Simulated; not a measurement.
Strength of the O–C bond: C4H4O3 → C2H3O2 + C2HO

Species: C4H4O3 `C#COC(=O)OC`, singlet; C2H3O2 `CO[C]=O`, doublet; C2HO (ethynyloxy radical) `C#C[O]`, doublet. 

Shapes, held fixed at every level: PBE0-D4/def2-TZVP. Flexible molecules stand in one conformer, not always the lowest. Programs: an electronic-structure code. The zero-point and thermal change to 298 K, harmonic and unscaled (PBE0-D4/def2-TZVP), is -16.2 kJ/mol.

Question: Estimate ΔH(298 K) of this reaction.

Answer: The highest level, CCSD(T)/CBS estimate, gives ΔH(298 K) = +258.2 kJ/mol; the levels span +218.2 to +279.0. The column of differences is taken from that level and isn't an error. No measured value is set beside it here. Spin contamination: C2HO (⟨S²⟩ up to 0.81). Open shells run unrestricted unless RO is named. The CBS estimate extrapolates MP2 from def2-TZVPP and def2-QZVPP and adds CCSD(T) − MP2 in the triple-zeta set, cores frozen. Core time is wall time times threads, on shared x86 and Arm servers, and rough.

```
                level                    kind  ΔH(298 K) (kJ/mol)  less CCSD(T)/CBS estimate core time (sum over the molecules)
    PBE-D4/def2-TZVPP                     GGA              +218.2                      -40.0                               34 s
  BHLYP-D4/def2-TZVPP           global hybrid              +232.9                      -25.3                               44 s
   PBE0-D4/def2-TZVPP           global hybrid              +234.8                      -23.4                               40 s
r2SCAN0-D4/def2-TZVPP           global hybrid              +220.4                      -37.8                               73 s
   wB97X-V/def2-TZVPP  range-separated hybrid              +245.5                      -12.7                            1.8 min
         MP2/def2-SVP     perturbation theory              +275.9                      +17.7                                  –
       MP2/def2-TZVPP     perturbation theory              +279.0                      +20.8                                  –
 CCSD(T)/CBS estimate   coupled cluster or CI              +258.2                        0.0                             56 min
```

Run times: 24 of the runs behind this (inputs of 4 to 11 atoms) took 1.5 s to 4.3 min of wall time each (median 6.3 s), on 2 to 4 threads of Intel Xeon Platinum 8488C (where recorded). For example: PBE0-D4/def2-TZVPP single point (3 runs), 1.8 to 6 s each; PBE-D4/def2-TZVPP single point (3 runs), 1.6 to 4.4 s each; CCSD(T)/def2-SVP single point (3 runs), 1.5 to 12 s each; r2SCAN0-D4/def2-TZVPP single point (3 runs), 2.6 to 11 s each; PBE0-D4/def2-TZVP vibrational analysis (3 runs), 19 s to 2.5 min each; CCSD(T)/def2-TZVPP single point (3 runs), 9 s to 4.3 min each. This isn't a like-for-like benchmark. Some hosts were shared, so the times are rough. The program was a development build.
